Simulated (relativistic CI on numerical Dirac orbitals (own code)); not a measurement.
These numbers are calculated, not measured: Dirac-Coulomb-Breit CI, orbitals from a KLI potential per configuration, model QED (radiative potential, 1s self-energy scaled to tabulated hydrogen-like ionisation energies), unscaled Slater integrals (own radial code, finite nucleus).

The strongest absorption lines from the ground level of an ion, among the configurations computed and to levels below about 276 eV (vacuum wavelength in nm, gf): 6.1393 (1.6), 7.9697 (7.7), 8.1809 (2.5), 8.6776 (6.5), 9.8832 (6.8), 10.818 (1.8), 11.326 (2.7), 11.681 (1.2).

(1) Which ion is it?
A. At¹⁶⁺
B. Pa²²⁺
C. Fr¹⁸⁺
D. Ac²⁰⁺

Results:

(1) D. Ac²⁰⁺ has 69 electrons and the ground level 5s2 5p6 5d 2D_3/2; the strongest line goes to 5s2 5p5 5d2 2D°_3/2. The pattern of lines fixes the number of electrons, and along that sequence the line energies rise steadily with the charge (about as its square where n changes within one kind of shell, about linearly where n is kept but much faster in heavy ions where fine structure, which grows about as Z⁴, sets the gap, and irregularly where shells cross), which fixes Z. Configurations outside the model, such as inner-shell arrays, can give stronger lines. At this charge energies of transitions that change n are usually good to better than 1 %, and those within a shell (Δn = 0) to a few per cent.

LS names give the leading component of a level, which can be under half, so a name can repeat, a term be missing and a line seem to break the LS rules.

Time and hardware: the run behind this took 3.2 s of wall time on one thread of Arm Neoverse N1. The host was shared, so the time is rough.
